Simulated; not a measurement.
Reactions of CH7ClO2SiSn, SMILES `C[O][SnH]([Cl])[O][SiH3]`.

Calculated with an electronic-structure code (gas phase, PBE0-D4/def2-TZVP geometries, no zero-point term in ΔE). CCSD(T)/CBS adds triple-zeta CCSD(T) − MP2 to the extrapolated MP2 energy (def2 sets, frozen cores). This one scheme is used for every species. Functionals use def2-TZVPP. Elements past krypton have def2 core potentials. For Mg, Sn outer-core shells are correlated without core-valence functions, which leaves a few kJ/mol of doubt a bond. Each species was taken in one conformer, which may not be the lowest.

```tsv
reaction	ωB97X-V (eV)	PBE-D4 (eV)	B2PLYP (eV)	CCSD/CBS(def2) (eV)	CCSD(T)/CBS(def2) (eV)
`C[O][SnH]([Cl])[O][SiH3]` + `CCN[SiH2]Cl` → `[SiH3]CN[SiH2]Cl` + `C[O][SnH]([Cl])[O]C`	1.88	1.72	1.91	1.97	1.95
`C[O][SnH]([Cl])[O][SiH3]` + CH₃OH → `C[O][SnH]([Cl])[O]C` + `O[SiH3]`	0.22	0.18	0.20	0.24	0.23
`C[O][SnH]([Cl])[O][SiH3]` + H₂O → `C[O][SnH]([OH])[Cl]` + `O[SiH3]`	0.20	0.16	0.16	0.26	0.27
`C[O][SnH]([Cl])[O][SiH3]` + H₂ → `[SiH3][O][SnH2][Cl]` + CH₃OH	0.09	0.11	0.07	0.10	0.17
`C[O][SnH]([Cl])[O][SiH3]` → `[SiH3][O][SnH2][Cl]` + `C=O`	1.42	1.38	1.28	1.44	1.47
`C[O][SnH]([Cl])[O][SiH3]` + `C[S][Mg][S]C` → `C[O][SnH]([Cl])[S]C` + `C[S][Mg][O][SiH3]`	-0.57	-0.62	-0.62	-0.64	-0.64
`C[O][SnH]([Cl])[O][SiH3]` + H–F → `C[O][SnH]([F])[O][SiH3]` + HCl	0.30	0.35	0.30	0.37	0.39
`C[O][SnH]([Cl])[O][SiH3]` + `BN[SiH2]F` → `BN([SiH3])[SiH2]F` + `C[O][SnH]([OH])[Cl]`	0.70	0.62	0.72	0.72	0.70
`C[O][SnH]([Cl])[O][SiH3]` + H₂S → `C[O][SnH]([SH])[Cl]` + `O[SiH3]`	-0.18	-0.31	-0.21	-0.17	-0.18
`C[O][SnH]([Cl])[O][SiH3]` → CH₃OH + `[SiH3][O][Sn][Cl]`	-0.09	-0.40	-0.41	-0.19	-0.15
```

Largest T1 diagnostic: 0.015, for `C=O`.

Wall times of runs on species here (2 to 13 atoms): PBE-D4/def2-TZVPP single point (22 runs), 0.1 to 6.5 s each on 2 to 4 threads, plus one NVIDIA H100 GPU for 4 of the runs; PBE0-D4/def2-TZVP relaxation (22 runs), 0.15 s to 3 min each on 2 to 4 threads, plus one NVIDIA H100 GPU for 6 of the runs. They ran on various AMD EPYC, Arm Neoverse and Intel Xeon processors (where recorded). Some hosts and some GPUs were shared with other jobs. The program was a development build.
